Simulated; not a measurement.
Reactions of `COB[SiH2][SiH3]`.

Gas-phase electronic energies from the program, PBE0-D4/def2-TZVP geometries. CCSD(T)/CBS is the MP2 limit (def2-TZVPP, def2-QZVPP) plus CCSD(T) − MP2 in def2-TZVPP, frozen cores. This one scheme is used for every species. Open shells (•) are unrestricted, without spin–orbit coupling. For Ge outer-core shells are correlated without core-valence functions, which leaves a few kJ/mol of doubt a bond. Scalar relativity is left out up to krypton. One conformer a species, not always the lowest. Close contacts that the SMILES don't draw, and that count in the energies: S···B 2.18 Å in `[SiH3][SiH2]BC=S`.

(1) Order these by ΔE at CCSD(T)/CBS, lowest first. (Best estimate.)
A. `COB[SiH2][SiH3]` + `[SiH3][SiH2]Cl` → `COBCl` + `[SiH3][SiH2][SiH2][SiH3]`
B. `COB[SiH2][SiH3]` → `[BH]OC`• + `[SiH2][SiH3]`•
C. `COB[SiH2][SiH3]` + `[CH3][Ge]([OH])([OH])[GeH3]` → `[SiH3][SiH2][BH][GeH3]` + `C[O][Ge]([CH3])([OH])[OH]`
D. `COB[SiH2][SiH3]` + `[SiH3][SiH2][GeH3]` → `COB[SiH3]` + `[SiH3][SiH2][SiH2][GeH3]`
E. `COB[SiH2][SiH3]` + `[SiH3]N[SiH2]Cl` → `[SiH3][SiH2]N[SiH2]Cl` + `COB[SiH3]`
F. `COB[SiH2][SiH3]` + `C=S` → `[SiH3][SiH2]BC=S` + CH₃OH
G. `COB[SiH2][SiH3]` + H₂S → `COBS` + `[SiH3][SiH3]`
H. `COB[SiH2][SiH3]` + HCl → `COBCl` + `[SiH3][SiH3]`

Largest T1 diagnostic: 0.020, for `[SiH3][SiH2]BC=S`.

## Answers

(1) H (-107.5 kJ/mol), G (-87.7 kJ/mol), A (-32.6 kJ/mol), D (-1.5 kJ/mol), E (+10.3 kJ/mol), F (+104.4 kJ/mol), C (+115.4 kJ/mol), B (+365.9 kJ/mol).

Wall-clock times of runs on species here (2 to 14 atoms): PBE0-D4/def2-TZVPP single point (21 runs), 0.2 to 13 s each on 2 to 8 threads, plus one NVIDIA H100 GPU for 2 of the runs; PBE0-D4/def2-TZVP vibrational analysis (16 runs), 1.5 s to 6.3 min each on 2 to 8 threads. They ran on various AMD EPYC, Arm Neoverse and Intel Xeon processors (where recorded). Some hosts and some GPUs were shared, and the program was a development build.
